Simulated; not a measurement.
Task: The mean radii <r> (bohr) of the occupied orbitals of an atom or ion are listed with their occupations. Calculated with a radial shooting solver on a logarithmic mesh with Libxc functionals: Dirac Kohn-Sham, BLYP, spin-unpolarised, spherical densities, finite nucleus; Fermi nuclear charge, rms radius of each element as measured or else 0.836 A^(1/3) + 0.57 fm.

orbital      occ.      <r>
1s1/2           2  0.01480
2s1/2           2  0.06149
2p1/2           2  0.05010
2p3/2           4  0.05966
3s1/2           2   0.1599
3p1/2           2   0.1506
3p3/2           4   0.1679
3d3/2           4   0.1453
3d5/2           6   0.1505
4s1/2           2   0.3501
4p1/2           2   0.3495
4p3/2           4   0.3850
4d3/2           4   0.3850
4d5/2           6   0.3960
4f5/2           6   0.3944
4f7/2           8   0.4001
5s1/2           2   0.7504
5p1/2           2   0.7889
5p3/2           4   0.8717
5d3/2           4    1.015
5d5/2           6    1.048
6s1/2           2    1.730
6p1/2           1    1.967
6p3/2           2    2.201
5f5/2    0.857143    2.633
5f7/2     1.14286    2.716

Name the element and its charge. Open shells, if any, are shared by 2j + 1.

Result: Z = 87, francium, charge +2: Fr2+ in [Hg] 6p3 5f2. The 1s radius gives Z: for a bare nucleus <r> = (2 gamma + 1)/(2Z) with gamma = sqrt(1 - (Z/c)^2), 0.01463 bohr for Z = 87, and screening makes it slightly larger (0.01480 here). The occupations add up to 85, and the charge is Z minus that.

Cost: the run behind this needed 0.28 s of wall time on one thread (processor not recorded).
